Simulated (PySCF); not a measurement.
The bridging unit E of a thiophene-heterole dimer is swapped. Gas-phase values, no solvent. One relaxed conformer stands for each flexible species; it need not be the lowest. Strings in code marks are SMILES.

Calculation: PBE-D3(BJ)/def2-TZVP // PBE0-D3(BJ)/def2-SVP in PySCF. All candidates: neutral, multiplicity 1. Excitations are Tamm–Dancoff values on a coarser integration grid. The basis has no diffuse functions, so Rydberg states are missing or too high.

- brightest of the four lowest singlets (TDA): 3.17 eV
- LUMO: -3.24 eV
- HOMO–LUMO gap: 2.13 eV

Task: Say which member has these values.
A. `C=C1C=CC=C1c1cccs1` (C–C–C–S torsion 143°)
B. `C1=[CH][GeH2][C](c2cccs2)=C1` (Ge–C–C–S torsion 180°)
C. `C1=[CH][SnH2][C](c2cccs2)=C1` (Sn–C–C–S torsion 0°)
D. `F[Si]1(F)C=CC=C1c1cccs1` (Si–C–C–S torsion 180°)

Result: D, `F[Si]1(F)C=CC=C1c1cccs1` (Si–C–C–S torsion 180°). The others give `C=C1C=CC=C1c1cccs1` (C–C–C–S torsion 143°): 4.15 eV, -2.97 eV, 1.95 eV; `C1=[CH][SnH2][C](c2cccs2)=C1` (Sn–C–C–S torsion 0°): 3.50 eV, -2.63 eV, 2.39 eV; `C1=[CH][GeH2][C](c2cccs2)=C1` (Ge–C–C–S torsion 180°): 3.47 eV, -2.66 eV, 2.37 eV
